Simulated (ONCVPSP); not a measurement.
**Before and after: ONCV potential for plutonium (Pu)**

```json
{
  "Element": "plutonium",
  "Generator": "ONCVPSP 4.0.1",
  "Type": "optimised norm-conserving Vanderbilt (ONCV)",
  "Functional": "PW91",
  "Relativity": "scalar-relativistic",
  "Frozen core": "[Xe] 4f14 5d10",
  "Valence charge": "16",
  "Reference configuration": "5f6 6s2 6p6 7s1.75 7p0.25",
  "Partial waves": "6s+7s: rc 2.40 bohr, ncon 3, nbas 7, qcut 5.8 1/bohr, 3 projectors, debl 2.1 Ha; 6p+7p: rc 2.35 bohr, ncon 5, nbas 9, qcut 6 1/bohr, 2 projectors; d scattering state at 0.25 Ha: rc 2.55 bohr, ncon 4, nbas 8, qcut 3.7 1/bohr, 2 projectors, debl 0.7 Ha; 5f: rc 1.55 bohr, ncon 3, nbas 7, qcut 10.7 1/bohr, 3 projectors, debl 0.9 Ha",
  "Local potential": "polynomial inside 1.35 bohr (lpopt 4, dvloc0 4 Ha)",
  "Core correction": "Teter function, fcfact 2.5, rcfact 1.65"
}
```

In the d channel the program set the typed energies aside and used 0.050, 0.750 Ha.

Change: s: qcut 7.5.

Cutoffs: the cutoffs (Ha) at which the residual kinetic energy of the hardest occupied pseudo-wave falls to 1 and 0.1 mHa per electron; they do not see the model core or the augmentation charge, which bear on the density cutoff. Errors are all-electron minus pseudo energies relative to the spin-unpolarised reference configuration.

Predict the effect on cutoff, ghosts and configuration errors.

The potential gets neither clearly harder nor softer (44 Ha and 49 Ha → 44 Ha and 49 Ha); the f channel sets the loose cutoff, while the largest relative change is in s, which becomes harder; the errors of the 4 common tests hardly move; neither file shows a bound ghost.

```csv
quantity,base,changed
"cutoff, loose",44 Ha,44 Ha
"cutoff, tight",49 Ha,49 Ha
loose cutoff by channel,"s 10 Ha, p 13 Ha, f 44 Ha","s 14 Ha, p 13 Ha, f 44 Ha"
bound ghosts,none,none
GHOST(+) flags under 300 eV,s at 179.2 eV,s at 203.2 eV
"error for 5f6 6s2 6p6 7s2 7p0, meV [ΔE -0.73 eV]",+0.6,+0.6
"error for 5f6 6s2 6p6 7s1 7p0, meV [ΔE 5.64 eV]",-4.1,-4.2
"error for 5f6 6s2 6p6 7s0 7p0, meV [ΔE 17.40 eV]",-15,-16
"error for 5f6 6s2 6p6 6d1 7s1 7p0, meV [ΔE 1.82 eV]",-11,-10
s: phases at 2.44 bohr within 0.05 rad from the reference energy up to (Ha; the scan ends near 5),to the end of the scan,to the end of the scan
p: phases at 2.38 bohr within 0.05 rad from the reference energy up to (Ha; the scan ends near 5),to the end of the scan,to the end of the scan
d: phases at 2.59 bohr within 0.05 rad from the reference energy up to (Ha; the scan ends near 5),2.3,2.3
f: phases at 1.57 bohr within 0.05 rad from the reference energy up to (Ha; the scan ends near 5),to the end of the scan,to the end of the scan
"rms error of d²Exc/dni dnj with the model core, mHa",1.49,1.29
```

The phases are scanned on a grid, which can step over a narrow ghost, so a range of agreement may be shorter than given.

Cost: of two timed runs behind this, the shorter took 9.2 s of wall time and the longer 9.3 s, on one thread (processor not recorded).
